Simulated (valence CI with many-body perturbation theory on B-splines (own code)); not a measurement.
# E1 transitions of At72+

Level of theory: relativistic CI+MBPT: three valence electrons over a frozen Dirac-Fock core [Ne], a basis of 11 s, 11 p, 9 d, 7 f, 5 g, 2 h, 1 i functions for each j, with the one-electron correlation potential Σ1, the two-electron term Σ2, the three-electron term Σ3, Breit, model QED; selected CI, second order for the rest (own B-spline code, finite nucleus).

No measured spectrum was set against this ion. As an estimate, large intervals hold to a few tenths of a per cent, small ones and those within an open d or f shell to about a per cent.

Lines 51 to 100 of 257 in falling wavelength, among levels below 19273 × 10³ cm⁻¹, chosen from the strongest by gf and those to the six lowest levels. Wavelengths and rates use the calculated energies. Electric multipoles are in the length gauge, E1 and E2 with the static RPA response of the core. Weak lines are less certain than strong ones. Lines between different terms over intervals too small for the method are left out, as are lines whose strength nearly cancels. The highest levels of a list are the least certain.

Levels are named by their leading jj configuration (3d3/2^4 stands for four electrons in 3d with j = 3/2), which in mixed levels can hold well under half, so a name can repeat and another be missing. Letters in brackets count levels of one name in rising energy.

```csv
λ vac (nm),Upper,Lower,A (s⁻¹),log gf,Branch %
3.122,(3s 3d3/2 3d5/2) J=3/2 [b],(3s 3p3/2 3d3/2) J=1/2 [b],1.63e+11,-1.02,1.5
3.118,(3s 3d3/2 3d5/2) J=5/2 [b],(3s 3p3/2 3d3/2) J=5/2 [b],1.38e+11,-0.92,1.3
3.118,(3s 3d3/2 3d5/2) J=7/2 [b],(3s 3p3/2 3d3/2) J=5/2 [b],4.18e+11,-0.31,5.5
3.065,(3p1/2 3p3/2 3d5/2) J=3/2 [a],(3p1/2 3p3/2^2) J=3/2,2.44e+11,-0.86,4.8
3.063,(3s 3p1/2 3d5/2) J=3/2,(3s 3p1/2 3p3/2) J=1/2,3.95e+11,-0.65,33.3
3.050,(3s 3p1/2 3d5/2) J=5/2 [a],(3s 3p1/2 3p3/2) J=5/2,1.65e+10,-1.86,3.0
3.039,(3s 3d3/2 3d5/2) J=1/2,(3s 3p3/2 3d3/2) J=1/2 [b],4.53e+11,-0.90,3.8
3.018,(3s 3d3/2 3d5/2) J=5/2 [b],(3s 3p3/2 3d3/2) J=3/2 [b],2.84e+11,-0.63,2.6
2.994,(3s 3p1/2 3d5/2) J=5/2 [b],(3s 3p1/2 3p3/2) J=3/2 [b],3.17e+11,-0.59,62.9
2.984,(3s 3p3/2 3d5/2) J=1/2,(3s 3p3/2^2) J=1/2,6.43e+11,-0.77,48.3
2.973,(3p1/2 3p3/2 3d5/2) J=5/2 [a],(3p1/2 3p3/2^2) J=5/2,2.60e+11,-0.69,6.3
2.968,(3s 3p3/2 3d5/2) J=5/2 [a],(3s 3p3/2^2) J=5/2,4.16e+11,-0.48,21.1
2.968,(3p1/2 3p3/2 3d5/2) J=1/2,(3p1/2 3p3/2^2) J=1/2,4.72e+11,-0.90,16.7
2.962,(3p1/2^2 3d5/2) J=5/2,(3p1/2^2 3p3/2) J=3/2,2.19e+11,-0.76,37.1
2.962,(3s 3d3/2 3d5/2) J=3/2 [b],(3s 3p3/2 3d3/2) J=3/2 [b],2.84e+11,-0.82,2.7
2.961,(3s 3p1/2 3d5/2) J=3/2,(3s 3p1/2 3p3/2) J=3/2 [b],1.15e+11,-1.22,9.7
2.953,(3s 3d3/2 3d5/2) J=7/2 [a],(3s 3p3/2 3d3/2) J=5/2 [a],5.15e+11,-0.27,5.9
2.931,(3p1/2 3p3/2 3d5/2) J=3/2 [b],(3p1/2 3p3/2^2) J=1/2,3.21e+11,-0.78,5.5
2.930,(3s 3p3/2 3d5/2) J=5/2 [b],(3s 3p3/2^2) J=3/2,9.42e+11,-0.14,10.2
2.922,(3s^2 3d5/2) J=5/2,(3s^2 3p3/2) J=3/2,5.70e+11,-0.36,100.0
2.919,(3s 3p1/2 3d5/2) J=7/2,(3s 3p1/2 3p3/2) J=5/2,4.10e+11,-0.38,92.3
2.916,(3p1/2 3p3/2 3d5/2) J=5/2 [b],(3p1/2 3p3/2^2) J=3/2,8.28e+11,-0.20,13.5
2.910,(3s 3d3/2 3d5/2) J=5/2 [a],(3s 3p3/2 3d3/2) J=3/2 [a],4.56e+11,-0.46,6.8
2.904,(3s 3p3/2 3d5/2) J=7/2 [a],(3s 3p3/2^2) J=5/2,6.12e+11,-0.21,57.4
2.892,(3s 3p1/2 3d5/2) J=5/2 [a],(3s 3p1/2 3p3/2) J=3/2 [a],5.21e+11,-0.41,95.5
2.888,(3s 3p3/2 3d5/2) J=3/2 [b],(3s 3p3/2^2) J=1/2,4.61e+11,-0.64,4.8
2.883,(3p1/2 3p3/2 3d5/2) J=7/2 [b],(3p1/2 3p3/2^2) J=5/2,6.57e+11,-0.18,22.2
2.876,(3s 3d3/2 3d5/2) J=3/2 [a],(3s 3p3/2 3d3/2) J=1/2 [a],3.73e+11,-0.73,5.8
2.869,(3s 3p3/2 3d5/2) J=3/2 [a],(3s 3p3/2^2) J=5/2,1.19e+11,-1.23,6.8
2.857,(3s 3d3/2 3d5/2) J=3/2 [a],(3s 3p3/2 3d3/2) J=3/2 [a],1.34e+11,-1.18,2.1
2.849,(3p1/2^2 3d5/2) J=5/2,(3s 3p1/2 3d3/2) J=3/2 [a],1.42e+11,-0.98,24.1
2.839,(3s 3p1/2 3d5/2) J=5/2 [b],(3s 3p1/2 3p3/2) J=5/2,1.21e+11,-1.06,23.9
2.829,(3s 3d3/2 3d5/2) J=9/2,(3s 3p3/2 3d3/2) J=7/2,5.91e+11,-0.15,6.6
2.810,(3s 3p1/2 3d5/2) J=3/2,(3s 3p1/2 3p3/2) J=5/2,2.34e+10,-1.96,2.0
2.777,(3s 3d3/2 3d5/2) J=7/2 [b],(3s 3p3/2 3d3/2) J=7/2,1.07e+11,-1.00,1.4
2.777,(3s 3d3/2 3d5/2) J=5/2 [b],(3s 3p3/2 3d3/2) J=5/2 [a],1.18e+11,-1.09,1.1
2.748,(3s 3p3/2 3d5/2) J=7/2 [b],(3s 3p3/2^2) J=5/2,3.60e+11,-0.49,4.2
2.702,(3s 3p1/2 3d5/2) J=5/2 [b],(3s 3p1/2 3p3/2) J=3/2 [a],6.17e+09,-2.39,1.2
2.675,(3s 3p1/2 3d5/2) J=3/2,(3s 3p1/2 3p3/2) J=3/2 [a],6.84e+10,-1.53,5.8
2.482,(3s^2 3p3/2) J=3/2,(3s 3p1/2^2) J=1/2,2.17e+09,-3.10,56.1
1.821,(3p1/2^2 3d3/2) J=3/2,(3s^2 3p3/2) J=3/2,5.95e+08,-3.93,0.3
1.449,(3p1/2^2 3d5/2) J=5/2,(3s^2 3p3/2) J=3/2,4.59e+08,-4.06,0.1
1.401,(3s 3p1/2 3p3/2) J=3/2 [a],(3s^2 3p1/2) J=1/2,4.96e+10,-2.23,91.5
1.391,(3s 3p3/2 3d5/2) J=5/2 [a],(3s^2 3d5/2) J=5/2,1.24e+12,-0.66,63.2
1.390,(3p1/2 3p3/2 3d5/2) J=7/2 [a],(3s 3p1/2 3d5/2) J=5/2 [b],3.97e+11,-1.04,7.1
1.381,(3s 3p3/2^2) J=5/2,(3s^2 3p3/2) J=3/2,2.32e+12,-0.40,99.7
1.377,(3s 3p3/2 3d5/2) J=7/2 [a],(3s^2 3d5/2) J=5/2,3.02e+11,-1.16,28.4
1.376,(3p1/2 3p3/2 3d5/2) J=3/2 [a],(3s 3p1/2 3d5/2) J=3/2,2.80e+12,-0.50,55.6
1.375,(3p1/2 3p3/2^2) J=3/2,(3s 3p1/2 3p3/2) J=1/2,3.91e+12,-0.35,38.6
1.372,(3p1/2 3p3/2 3d5/2) J=7/2 [a],(3s 3p1/2 3d5/2) J=7/2,4.34e+11,-1.01,7.8
```

Time and hardware: the calculation behind this took 85 s (wall time) on one thread of Arm Neoverse V2. The host was shared, so the time is rough.
